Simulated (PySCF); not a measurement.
Fe(II): tetrahedral complexes compared

All values are computed with PySCF: state-averaged CASSCF of the d shell with SC-NEVPT2, spin-free X2C, triple-zeta basis on the metal and double-zeta on the ligands, mean-field spin-orbit coupling; DFT geometries.

```csv
complex,point group,M–L / Å,L–M–L / °,solvent
[FeCl4]2-,D2d,2.33,108–112,water
[Fe(SeH)4]2-,S4,2.50,107–114,water
[Fe(NCS)4]2-,C1,2.00,106–112,water
[FeI4]2-,D2d,2.69,108–113,water
[FeBr4]2-,Td,2.46,109,water
```

Q: Rank by 10Dq at CASSCF level, lowest first.
A. [FeBr4]2-
B. [Fe(NCS)4]2-
C. [Fe(SeH)4]2-
D. [FeI4]2-
E. [FeCl4]2-

A: D (1864 cm⁻¹), A (2284 cm⁻¹), E (2616 cm⁻¹), C (2753 cm⁻¹), B (4221 cm⁻¹).

Q: What are the ground states and moments?

A: 
```csv
complex,shell,ground state (NEVPT2),total orbital splitting (CASSCF fit) / cm⁻¹,μeff(300 K) / μB
[FeCl4]2-,d6,5A1 (from 5E),3043,5.27
[Fe(SeH)4]2-,d6,5B (from 5E),4266,5.12
[Fe(NCS)4]2-,d6,5E-like,4693,5.15
[FeI4]2-,d6,5A1 (from 5E),2190,5.36
[FeBr4]2-,d6,5E,2284,5.29
```

In [FeCl4]2-, [Fe(NCS)4]2-, [FeI4]2- the next state lies within 300 cm⁻¹ of the lowest, inside the method's error, so which of them is lowest is undecided.

In [FeCl4]2-, [Fe(SeH)4]2-, [Fe(NCS)4]2-, [FeI4]2- the symmetry is lower than cubic, so the total splitting isn't 10Dq alone: it holds the effect of the lower symmetry too.

Run times: 5 timed runs behind this (inputs of 5 to 13 atoms) needed 9.1 to 49 s of wall time each (median 31 s), on one thread of various AMD EPYC and Arm Neoverse processors. The hosts were shared with other jobs, which can slow a run.
